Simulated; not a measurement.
Species: C2H6N, SMILES `C[N+]C` (charge 1, multiplicity 1).

Problem. Give a relaxed geometry from the program with B3LYP-D3(BJ)/def2-TZVP.

Solution. Several could match; the one computed here: the end point of this relaxation (other conformers can exist; outside a Z-matrix the atoms follow the SMILES, hydrogens last).
Cartesian coordinates (Å) in one orientation:
```xyz
9

C      1.160     0.263     0.046
N      0.119    -0.615     0.166
C     -1.175    -0.189     0.040
H      0.953     1.314    -0.152
H      1.868    -0.214    -0.674
H      1.807     0.078     0.937
H     -1.649    -0.895    -0.683
H     -1.374     0.863    -0.157
H     -1.710    -0.604     0.928
```
